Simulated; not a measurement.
Species: Fl. Configuration: [Rn] 5f14 6d9 7s2 7p2 7d1 (a chosen configuration; the ground configuration is not known).

All-electron calculation, scalar-relativistic Kohn-Sham, PBE, spin-unpolarised, spherical densities, finite nucleus; Fermi nuclear charge, rms radius 6.1 fm (estimated from 0.836 A^(1/3) + 0.57 fm). Program: a radial shooting solver on a logarithmic mesh with Libxc functionals.

Energy parts (hartree):
part                        energy
total                  -49230.0494
kinetic                 66226.7110
electron-nucleus      -132120.1937
Hartree                 17369.4502
exchange-correlation     -706.0170

Orbitals (lengths in bohr, moments of r in powers of bohr; <r^-3> diverges for s and p1/2):
orbital,occ.,eigenvalue (hartree),<r^-3>
1s,2,-7417.353,-
2s,2,-1524.026,-
2p,6,-1129.718,126700
3s,2,-410.5596,-
3p,6,-305.6542,33620
3d,10,-244.3446,2867
4s,2,-118.6074,-
4p,6,-84.69691,9840
4d,10,-61.39175,793.2
4f,14,-40.08808,186.2
5s,2,-31.58679,-
5p,6,-20.25386,2849
5d,10,-11.70870,204.2
5f,14,-3.93057,35.87
6s,2,-6.27684,-
6p,6,-3.14740,601.2
6d,9,-0.89673,27.60
7s,2,-0.78378,-
7p,2,-0.25942,58.75
7d,1,-0.02553,0.3616

The highest occupied level is 7d at -0.695 eV. The electron density at the nucleus is 4.888e+07 e/bohr^3 (large components only). The density falls to 0.001 e/bohr^3 at r = 4.77 bohr.

Run time: the run behind this took 0.29 s of wall time on one thread (processor not recorded).
